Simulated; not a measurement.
One change: `N[SiH2]C(=O)[SeH]` becomes `CC(=O)[SiH2]N`.

PBE0-D4/def2-TZVP geometries, multiplicity 1. Each molecule was computed in one conformer, which needn't be the lowest.

Scalar relativity is left out up to krypton.

```tsv
property	`N[SiH2]C(=O)[SeH]`
HOMO–LUMO gap (B3LYP/def2-TZVPP) / eV	5.09
HOMO–LUMO gap (PBE0/def2-TZVPP) / eV	5.50
HOMO energy (PBE0/def2-TZVPP) / eV	-6.82
LUMO energy (PBE0/def2-TZVPP) / eV	-1.32
size of the dipole moment (PBE/def2-TZVPP) / D	2.37
HOMO energy (PBE/def2-TZVPP) / eV	-5.56
```

Problem. Give the same properties after the change, and the shifts. (An estimate is asked.)

Solution. Computed: 
```
                                      property  `CC(=O)[SiH2]N`  shift
         HOMO–LUMO gap (B3LYP/def2-TZVPP) / eV             5.14   0.05
          HOMO–LUMO gap (PBE0/def2-TZVPP) / eV             5.59   0.09
            HOMO energy (PBE0/def2-TZVPP) / eV            -6.55   0.27
            LUMO energy (PBE0/def2-TZVPP) / eV            -0.96   0.36
size of the dipole moment (PBE/def2-TZVPP) / D             0.98  -1.39
             HOMO energy (PBE/def2-TZVPP) / eV            -5.12   0.44
```

With PBE0 the HOMO rises by 0.27 eV and the LUMO rises by 0.36 eV, so the gap widens by about 0.09 eV. PBE moves the HOMO by 0.44 eV and ωB97M-V by 0.08 eV. Dipoles are sizes alone; their direction can turn.

B3LYP here is the variant with VWN-RPA as its local correlation; programs differ in this.

Spin–orbit coupling is left out; it splits and shifts lone-pair levels of the heavy atoms by tenths of an eV.

Positive LUMOs are unbound, so they and the gaps depend on the basis.

Wall-clock times of runs on species here (10 to 12 atoms): PBE0-D4/def2-TZVPP single point (2 runs), 2.4 to 2.7 s each; wB97M-V/def2-TZVPP single point (2 runs), 8.5 to 9.5 s each; PBE0-D4/def2-TZVP relaxation (2 runs), 26 to 65 s each. They ran on 4 threads of Arm Neoverse V2 or Intel Xeon Platinum 8488C. The hosts were shared, so the times are rough. The program was a development build.
